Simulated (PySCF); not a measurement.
# Si2GeH8NOF

Si2GeH8NOF is a small molecule, neutral, singlet. The structure, one conformer, was relaxed in the gas phase by PBE0-D3(BJ)/def2-SVP. No frequency run checks that it is a minimum.

SMILES: [OH][Ge]([F])([SiH3])[NH][SiH3]

```csv
atom,x (Å),y (Å),z (Å)
Ge1,-0.840,-0.703,-0.228
Si2,-1.636,1.519,-0.492
N3,0.965,-0.951,-0.291
Si4,2.185,0.067,0.409
O5,-1.547,-1.332,1.265
F6,-1.374,-1.762,-1.513
H7,-0.838,2.180,-1.566
H8,-3.076,1.476,-0.871
H9,-1.458,2.247,0.797
H10,1.241,-1.743,-0.866
H11,2.906,-0.566,1.558
H12,1.467,1.281,0.909
H13,3.211,0.477,-0.598
H14,-1.211,-2.205,1.500
```

Shieldings: GIAO PBE0/pcSseg-1. Shifts are against computed references at the same level: H TMS (σ 31.27 ppm), Si TMS (σ 352.0 ppm). Core levels by delta-SCF with SCAN, pcX-2 on the ionised atom and pcseg-1 elsewhere, spin-free X2C (2p3/2 is the spin-free 2p value less a third of a first-order spin-orbit splitting); from the vacuum level, for chosen atoms.

Problem. Give the shieldings and core levels atom by atom.

Solution. 
| atoms | bonded to | σ (ppm) | δ (ppm) | core level (eV) |
| --- | --- | --- | --- | --- |
| Ge1 | 1 F + 1 N + 1 O + 1 Si | 1273.6 | - | - |
| Si2 | 1 Ge + 3 H | 455.6 | -103.7 | 2p3/2 107.16 |
| N3 | 1 Ge + 1 Si + 1 H | 233.2 | - | 1s 404.24 |
| Si4 | 1 N + 3 H | 408.1 | -56.1 | 2p3/2 107.19 |
| O5 | 1 Ge + 1 H | 246.2 | - | 1s 538.01 |
| F6 | 1 Ge | 323.2 | - | 1s 690.96 |
| H7 H8 H9 | 1 Si | 27.47 | 3.80 | - |
| H10 | 1 N | 30.85 | 0.42 | - |
| H11 H12 H13 | 1 Si | 26.60 | 4.67 | - |
| H14 | 1 O | 29.60 | 1.67 | - |

Values are those of this one static structure, with the three H of a rotating XH3 group averaged; atoms that internal rotation interchanges would show their mean in an NMR spectrum.

Problem. By CAM-B3LYP/def2-SVPD (TDDFT singlets, Tamm-Dancoff triplets, ionisation by delta-SCF), where does absorption start, and what does vertical ionisation take?

Solution. The lowest singlet lies at 6.30 eV (f 0.027), the strongest of the first 6 at 7.49 eV (f 0.070), the lowest triplet at 5.87 eV; vertical ionisation takes 9.74 eV.

Shieldings and excitations lack spin-orbit coupling, which matters at and next to atoms heavier than Zn.

Time and hardware: 3 timed runs behind this (inputs of 14 atoms) took 30 s to 1.9 min of wall time each, on one thread of Arm Neoverse V1. Of these: PBE0/pcSseg-1 NMR shielding, 30 s; TDDFT CAM-B3LYP/def2-SVPD, 1.9 min. Each time covers all that its run computed. The hosts were shared, so the times are rough.
